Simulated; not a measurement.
The numbers below are computed, except where a source is named.
Species: Cm2+. Configuration: [Rn] 5f7.5 6d0.5 (fractional occupations, a model configuration). Code: a radial shooting solver on a logarithmic mesh with Libxc functionals. Model: Dirac Kohn-Sham, PBEsol, spin-unpolarised, spherical densities, finite nucleus; open shells fill j = l - 1/2 first; Fermi nuclear charge, rms radius 5.8153 fm.

Unscreened Slater integrals over Kohn-Sham orbitals (eV). Large and small components are both included. Empty in this configuration: 7s1/2.

integral,value
"F0(6d3/2,6d3/2)",9.4841
"F2(6d3/2,6d3/2)",5.0121
"F0(6d3/2,5f7/2)",11.658
"F2(6d3/2,5f7/2)",3.9245
"G3(6d3/2,5f7/2)",1.8251
"G5(6d3/2,5f7/2)",1.3539
"F0(6d3/2,5f5/2)",11.716
"F2(6d3/2,5f5/2)",3.8346
"G1(6d3/2,5f5/2)",2.3399
"G3(6d3/2,5f5/2)",1.7102
"F0(6d3/2,6p3/2)",11.013
"F2(6d3/2,6p3/2)",5.3175
"G1(6d3/2,6p3/2)",6.0681
"G3(6d3/2,6p3/2)",3.7736
"F0(6d3/2,7s1/2)",8.0464
"G2(6d3/2,7s1/2)",3.0182
"F0(5f7/2,5f7/2)",19.603
"F2(5f7/2,5f7/2)",9.5590
"F4(5f7/2,5f7/2)",6.1804
"F6(5f7/2,5f7/2)",4.5157
"F0(5f7/2,5f5/2)",19.906
"F2(5f7/2,5f5/2)",9.7206
"F4(5f7/2,5f5/2)",6.2905
"G2(5f7/2,5f5/2)",9.7075
"G4(5f7/2,5f5/2)",6.2837
"G6(5f7/2,5f5/2)",4.5936
"F0(5f7/2,6p3/2)",15.648
"F2(5f7/2,6p3/2)",6.8749
"G2(5f7/2,6p3/2)",4.6160
"G4(5f7/2,6p3/2)",3.3740
"F0(5f7/2,7s1/2)",9.1103
"G3(5f7/2,7s1/2)",0.65350
"F0(5f5/2,5f5/2)",20.223
"F2(5f5/2,5f5/2)",9.8976
"F4(5f5/2,5f5/2)",6.4128
"F0(5f5/2,6p3/2)",15.788
"F2(5f5/2,6p3/2)",6.8260
"G2(5f5/2,6p3/2)",4.4382
"G4(5f5/2,6p3/2)",3.2664
"F0(5f5/2,7s1/2)",9.1404
"G3(5f5/2,7s1/2)",0.61108
"F0(6p3/2,6p3/2)",13.916
"F2(6p3/2,6p3/2)",7.6028
"F0(6p3/2,7s1/2)",8.7665
"G1(6p3/2,7s1/2)",1.1718
"F0(7s1/2,7s1/2)",7.2818

The calculation behind this needed 0.17 s of wall time on one thread (processor not recorded).
